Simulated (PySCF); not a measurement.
A calculated (BLYP, PySCF 2.14, cc-pVDZ-X2C, the spin-free X2C one-electron Hamiltonian (Gaussian nucleus)) atom or ion has these occupied shells.

```json
{"shell": "1s α", "electrons": "1", "orbital energy (eV)": "-121570.1", "rms radius, mean of both spins (bohr)": "0.0148"}
{"shell": "1s β", "electrons": "1", "orbital energy (eV)": "-121570.1", "rms radius, mean of both spins (bohr)": "0.0148"}
{"shell": "2s α", "electrons": "1", "orbital energy (eV)": "-22914.7", "rms radius, mean of both spins (bohr)": "0.0599"}
{"shell": "2s β", "electrons": "1", "orbital energy (eV)": "-22914.7", "rms radius, mean of both spins (bohr)": "0.0599"}
{"shell": "2p α", "electrons": "3", "orbital energy (eV)": "-19081.1", "rms radius, mean of both spins (bohr)": "0.0567"}
{"shell": "2p β", "electrons": "3", "orbital energy (eV)": "-19081.0", "rms radius, mean of both spins (bohr)": "0.0567"}
{"shell": "3s α", "electrons": "1", "orbital energy (eV)": "-5831.0", "rms radius, mean of both spins (bohr)": "0.153"}
{"shell": "3s β", "electrons": "1", "orbital energy (eV)": "-5830.5", "rms radius, mean of both spins (bohr)": "0.153"}
{"shell": "3p α", "electrons": "3", "orbital energy (eV)": "-4766.2", "rms radius, mean of both spins (bohr)": "0.158"}
{"shell": "3p β", "electrons": "3", "orbital energy (eV)": "-4765.7", "rms radius, mean of both spins (bohr)": "0.158"}
{"shell": "3d α", "electrons": "5", "orbital energy (eV)": "-3796.3", "rms radius, mean of both spins (bohr)": "0.145"}
{"shell": "3d β", "electrons": "5", "orbital energy (eV)": "-3795.9", "rms radius, mean of both spins (bohr)": "0.145"}
{"shell": "4s α", "electrons": "1", "orbital energy (eV)": "-1507.2", "rms radius, mean of both spins (bohr)": "0.329"}
{"shell": "4s β", "electrons": "1", "orbital energy (eV)": "-1506.8", "rms radius, mean of both spins (bohr)": "0.329"}
{"shell": "4p α", "electrons": "3", "orbital energy (eV)": "-1156.8", "rms radius, mean of both spins (bohr)": "0.354"}
{"shell": "4p β", "electrons": "3", "orbital energy (eV)": "-1156.5", "rms radius, mean of both spins (bohr)": "0.354"}
{"shell": "4d α", "electrons": "5", "orbital energy (eV)": "-792.60", "rms radius, mean of both spins (bohr)": "0.371"}
{"shell": "4d β", "electrons": "5", "orbital energy (eV)": "-792.24", "rms radius, mean of both spins (bohr)": "0.371"}
{"shell": "4f α", "electrons": "7", "orbital energy (eV)": "-421.05", "rms radius, mean of both spins (bohr)": "0.368"}
{"shell": "4f β", "electrons": "7", "orbital energy (eV)": "-420.50", "rms radius, mean of both spins (bohr)": "0.368"}
{"shell": "5s α", "electrons": "1", "orbital energy (eV)": "-341.15", "rms radius, mean of both spins (bohr)": "0.678"}
{"shell": "5s β", "electrons": "1", "orbital energy (eV)": "-339.28", "rms radius, mean of both spins (bohr)": "0.678"}
{"shell": "5p α", "electrons": "3", "orbital energy (eV)": "-230.99", "rms radius, mean of both spins (bohr)": "0.761"}
{"shell": "5p β", "electrons": "3", "orbital energy (eV)": "-228.58", "rms radius, mean of both spins (bohr)": "0.761"}
{"shell": "5d α", "electrons": "5", "orbital energy (eV)": "-112.29", "rms radius, mean of both spins (bohr)": "0.900"}
{"shell": "5d β", "electrons": "5", "orbital energy (eV)": "-109.30", "rms radius, mean of both spins (bohr)": "0.900"}
{"shell": "6s α", "electrons": "1", "orbital energy (eV)": "-55.553", "rms radius, mean of both spins (bohr)": "1.51"}
{"shell": "6s β", "electrons": "1", "orbital energy (eV)": "-52.521", "rms radius, mean of both spins (bohr)": "1.51"}
{"shell": "6p α", "electrons": "3", "orbital energy (eV)": "-29.419", "rms radius, mean of both spins (bohr)": "1.89"}
{"shell": "6p β", "electrons": "3", "orbital energy (eV)": "-27.071", "rms radius, mean of both spins (bohr)": "1.89"}
{"shell": "7s α", "electrons": "1", "orbital energy (eV)": "-9.240", "rms radius, mean of both spins (bohr)": "4.01"}
{"shell": "5f α", "electrons": "6", "orbital energy (eV)": "-8.821", "rms radius, mean of both spins (bohr)": "1.57"}
```

Question: Name the element and its charge.

Answer: Pu+ (plutonium, charge +1), in [Rn] 5f6 7s1, high-spin 8F determinant.
